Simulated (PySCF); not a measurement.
Magnetic shielding above rings: a mixed set.

Definitions: NICS(0) = −σiso at the ring centroid; NICS(1) = −σiso and NICS(1)zz = −σzz at ±1 Å along the ring normal z. Level: GIAO PBE0/pcSseg-1 (PySCF, non-relativistic, gas phase) on the GFN2-xTB geometries, one conformer each. Atom numbers follow the mapped SMILES.

Question: Order these rings by mean NICS(1)zz, lowest (most negative) first (ppm).
A. ring C4–C5–C7–C8–C9–C10 in `[CH3:1][C:2]#[C:3][c:4]1[c:5]([CH3:6])[cH:7][cH:8][cH:9][c:10]1[C:11]#[N:12]`
B. ring C2–C3–C4–C5–N6–N7 in `[CH3:1][C@H:2]1[CH2:3][CH2:4][CH2:5][NH:6][NH:7]1`
C. ring C5–C6–C7 in `[NH2:1][CH2:2][C@@H:3]([NH2:4])[CH:5]1[CH2:6][CH2:7]1`
D. ring C4–C5–C6–C7–C9–C10 in `[CH:1]#[C:2][CH2:3][c:4]1[cH:5][cH:6][c:7]([Cl:8])[cH:9][cH:10]1`
E. ring C5–C6–C8–C9 in `[SiH3:1][CH2:2][Si@@H:3]([Cl:4])[C:5]1=[C:6]([Cl:7])[CH2:8][CH2:9]1`

Answer: D (-26.7), A (-25.2), C (-22.3), E (-0.2), B (2.3).

```json
{"SMILES": "C#CCc1ccc(Cl)cc1", "ring": "6-membered carbocycle; formal bonds all aromatic", "NICS(0)": "-9.1", "NICS(1)": "-10.9", "NICS(1)zz": "-26.7", "HOMA": "1.00", "rms pucker (Å)": "0.00", "ring atoms with four or more neighbours": "0"}
{"SMILES": "CC#Cc1c(C)cccc1C#N", "ring": "6-membered carbocycle; formal bonds all aromatic", "NICS(0)": "-8.5", "NICS(1)": "-10.8", "NICS(1)zz": "-25.2", "HOMA": "0.98", "rms pucker (Å)": "0.00", "ring atoms with four or more neighbours": "0"}
{"SMILES": "NC[C@@H](N)C1CC1", "ring": "3-membered carbocycle; formal bonds all single", "NICS(0)": "-43.3", "NICS(1)": "-8.8", "NICS(1)zz": "-22.3", "HOMA": "–", "rms pucker (Å)": "0.00", "ring atoms with four or more neighbours": "3"}
{"SMILES": "[SiH3]C[Si@@H](Cl)C1=C(Cl)CC1", "ring": "4-membered carbocycle; formal bonds 1 double, 3 single", "NICS(0)": "-1.9", "NICS(1)": "-2.7", "NICS(1)zz": "-0.2", "HOMA": "–", "rms pucker (Å)": "0.00", "ring atoms with four or more neighbours": "2"}
{"SMILES": "C[C@H]1CCCNN1", "ring": "6-membered ring with 2 N; formal bonds all single", "NICS(0)": "-2.2", "NICS(1)": "-2.2", "NICS(1)zz": "2.3", "HOMA": "–", "rms pucker (Å)": "0.24", "ring atoms with four or more neighbours": "4"}
```

NICS(0) gives another order. The isotropic NICS(1) gives the same order. HOMA uses Krygowski's 1993 parameters; it is left out where a ring has a four-coordinate atom, a triple bond, no multiple bond or a kind of bond without parameters. NICS(1) and NICS(1)zz are means over the two faces.

Run times: 5 timed runs behind this (PBE0/pcSseg-1 NMR shielding; inputs of 17 to 21 atoms) needed 30 s to 2.7 min of wall time each (median 83 s), on one thread of various Arm Neoverse and Intel Xeon processors (where recorded). Some hosts were shared with other jobs.
